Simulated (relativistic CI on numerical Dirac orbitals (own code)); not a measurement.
# Radial parameters of Lv68+

Computed by Dirac-Coulomb-Breit CI, separate exchange-only KLI orbitals for each configuration, model QED, unscaled Slater integrals (own radial code, finite nucleus).

Slater integrals F^k, G^k are unscaled and averaged over j, outside the closed core [Ar] 3d10; ζ comes from projecting the Hamiltonian with its Breit term on Σ l·s of the shell.

- 4s2 4p6 4d10 4f2: F^2(4f,4f) = 508150, F^4(4f,4f) = 334710, F^6(4f,4f) = 245950, ζ(4f) = 127490 cm⁻¹; <r>(4f) = 0.2114, <r^2>(4f) = 0.05047 (bohr units).
- 4s2 4p6 4d9 4f3: ζ(4d) = 562510, F^2(4f,4f) = 507570, F^4(4f,4f) = 334300, F^6(4f,4f) = 245650, F^2(4d,4f) = 434420, F^4(4d,4f) = 280880, G^1(4d,4f) = 417710, G^3(4d,4f) = 295640, G^5(4d,4f) = 219550, ζ(4f) = 126870 cm⁻¹; <r>(4d) = 0.2309, <r^2>(4d) = 0.06123, <r>(4f) = 0.2116, <r^2>(4f) = 0.05057 (bohr units).
- 4s2 4p6 4d10 4f 5s: ζ(4f) = 128830, G^3(4f,5s) = 71604 cm⁻¹; <r>(4f) = 0.2106, <r^2>(4f) = 0.05008, <r>(5s) = 0.3604, <r^2>(5s) = 0.1457 (bohr units).

Averages of the first 10 configurations, taken without configuration mixing, which lowers the lowest level and can move excited configurations by several eV; other configurations of the list can lie among them:

| Configuration | Parity | States | Average energy above the lowest level (eV) |
| --- | --- | --- | --- |
| 4s2 4p6 4d10 4f2 | even | 91 | 69.3 |
| 4s2 4p6 4d9 4f3 | odd | 3640 | 602.5 |
| 4s2 4p6 4d10 4f 5s | odd | 28 | 879.9 |
| 4s2 4p5 4d10 4f3 | even | 2184 | 1448.9 |
| 4s2 4p6 4d10 5s2 | even | 1 | 1711.4 |
| 4s2 4p6 4d10 4f 5p | even | 84 | 1297.9 |
| 4s2 4p6 4d9 4f2 5s | even | 1820 | 1407.2 |
| 4s 4p6 4d10 4f3 | odd | 728 | 2411.7 |
| 4s2 4p6 4d10 5s 5p | odd | 12 | 2124.4 |
| 4s2 4p6 4d9 4f 5s2 | odd | 140 | 2232.7 |

Timing: the calculation behind this took 1.1 s of wall time on one thread (processor not recorded).
